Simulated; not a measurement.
Results of a calculation; reference values are marked as such.
Q: Isoelectronic series with 36 electrons, all held in the configuration [Kr], which need not be the ground one along the series. Level of theory: Dirac Kohn-Sham, BLYP, spin-unpolarised, spherical densities, point nucleus (a radial shooting solver on a logarithmic mesh with Libxc functionals). Total energies (hartree) and mean radii <r> (bohr):

| ion | E (hartree) | 4p3/2 | 4p1/2 | 4s1/2 |
|---|---|---|---|---|
| Kr | -2790.92818 | 1.969 | 1.918 | 1.569 |
| Ru8+ | -4515.97020 | 1.039 | 1.017 | 0.9648 |
| Te16+ | -6702.99483 | 0.7412 | 0.7221 | 0.7065 |
| Nd24+ | -9372.6197 | 0.5804 | 0.5614 | 0.5575 |
| Er32+ | -12553.7677 | 0.4777 | 0.4578 | 0.4588 |
| Os40+ | -16285.4513 | 0.4057 | 0.3844 | 0.3878 |
| Po48+ | -20620.7306 | 0.3522 | 0.3292 | 0.3337 |
| U56+ | -25633.6991 | 0.3107 | 0.2856 | 0.2907 |
| Fm64+ | -31432.4099 | 0.2775 | 0.2499 | 0.2552 |
| Lv80+ | -46183.2760 | 0.2276 | 0.1930 | 0.1983 |

Estimate the row of Hs72+.

A: E (hartree) -38185.2430; 4p3/2 0.2503; 4p1/2 0.2196; 4s1/2 0.2250.

Time and hardware: 11 timed runs behind this took 0.09 to 3.7 s of wall time each (median 0.1 s), on one thread of AMD EPYC 7R43. The hosts were shared with other jobs, which can slow a run.
